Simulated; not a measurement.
# Molecular dynamics of BF₂HSi

input.yaml

```yaml
crystal:
  periodic: [false, false, false]
  atoms:
    - { symbol: F, position_ang: [-0.427297, -0.947, 2.056784] }
    - { symbol: B, position_ang: [0.047496, -0.33925, 1.057487] }
    - { symbol: Si, position_ang: [-0.394629, 0.428255, -0.720104] }
    - { symbol: F, position_ang: [0.212533, -0.659523, -1.784181] }
    - { symbol: H, position_ang: [0.526942, 1.661437, -0.7068] }
basis:
  gaussian: { orbitals: def2-SVP }
hamiltonian:
  xc: pbe0
  dispersion: d4
md:
  timestep: 2.0
  n_steps: 100
  ensemble: nve
  temperature: 300.0
  initial_velocities: maxwell_boltzmann
  seed: 477455
```

Run as:

```bash
$ dft run input.yaml --threads 1 --pin off --max-ram 2048MiB --backend cpu --events-out ev --progress --plain --runs-dir out
```

It goes on from the last frame of an earlier run, with new velocities.

Output, in part (step lines, the closing report, with atoms numbered from 0):

```
md step     0: t =     0.00 fs  T =   300.0 K  F+E_penalty+E_count = -13987.02440531 eV  E_kin = 0.116334 eV  conserved = -13986.90807131 eV  (27 SCF iters)
[... lines left out ...]
Total energy: -13986.96993742 eV, -514.0116644915 hartree
Atom 0 at    -0.364162    -0.839019     2.184136 Å, force    -0.277703    -0.056065     0.019039 eV/Å
Atom 1 at    -0.150551    -0.537017     0.972171 Å, force     0.482960    -0.067327     0.354862 eV/Å
Atom 2 at    -0.386475     0.373716    -0.726907 Å, force    -0.488316     1.132055     0.713898 eV/Å
Atom 3 at     0.241250    -0.560107    -1.877273 Å, force     0.526456    -0.582113    -0.841133 eV/Å
Atom 4 at     0.692467     1.392969    -0.248036 Å, force    -0.243397    -0.426550    -0.246667 eV/Å
Dipole moment:    -0.048684    -0.106981     0.474813 e Å
```

The steps, from the saved trajectory:

| time (fs) | T (K) | potential energy less start (eV) | conserved less start (meV/atom) |
| --- | --- | --- | --- |
| 0.0 | 300 | 0.000 | 0.00 |
| 6.0 | 168 | 0.055 | 0.76 |
| 12.0 | 209 | 0.037 | 0.43 |
| 18.0 | 212 | 0.035 | 0.26 |
| 24.0 | 211 | 0.034 | -0.04 |
| 30.0 | 139 | 0.066 | 0.62 |
| 36.0 | 237 | 0.026 | 0.43 |
| 42.0 | 170 | 0.053 | 0.55 |
| 48.0 | 166 | 0.052 | 0.07 |
| 54.0 | 180 | 0.047 | 0.10 |
| 60.0 | 125 | 0.071 | 0.62 |
| 66.0 | 152 | 0.059 | 0.41 |
| 72.0 | 210 | 0.037 | 0.37 |
| 78.0 | 325 | -0.010 | -0.09 |
| 84.0 | 174 | 0.052 | 0.70 |
| 90.0 | 185 | 0.047 | 0.51 |
| 96.0 | 222 | 0.032 | 0.27 |
| 102.0 | 258 | 0.016 | -0.04 |
| 108.0 | 233 | 0.028 | 0.46 |
| 114.0 | 292 | 0.006 | 0.48 |
| 120.0 | 187 | 0.046 | 0.53 |
| 126.0 | 91 | 0.082 | 0.27 |
| 132.0 | 191 | 0.042 | -0.18 |
| 138.0 | 163 | 0.056 | 0.51 |
| 144.0 | 161 | 0.057 | 0.60 |
| 150.0 | 149 | 0.062 | 0.66 |
| 156.0 | 235 | 0.025 | -0.09 |
| 162.0 | 157 | 0.057 | 0.26 |
| 168.0 | 225 | 0.031 | 0.34 |
| 174.0 | 240 | 0.027 | 0.69 |
| 180.0 | 238 | 0.025 | 0.28 |
| 186.0 | 220 | 0.032 | 0.23 |
| 192.0 | 251 | 0.020 | 0.20 |
| 198.0 | 159 | 0.057 | 0.51 |

All steps were run. The conserved energy stayed within 0.91 meV per atom of its start (net change 0.25 meV per atom), so the integration is sound. A step of 2 fs is long for free X–H stretches (periods near 10 fs) and can bias their spread and the temperature. A run of 0.2 ps of so small a system gives no equilibrium averages.

The same pairs are bonded in the first frame and the last. Pairs count as bonded within 1.25 times the sum of covalent radii (0.12 Å more for H–H).

Last frame:

```xyz
5
Properties=species:S:1:pos:R:3
F -0.364 -0.839 2.184
B -0.151 -0.537 0.972
Si -0.387 0.374 -0.727
F 0.241 -0.560 -1.877
H 0.693 1.393 -0.248
```

Time of the run: 7.1 min on 1 CPU thread of a shared host.
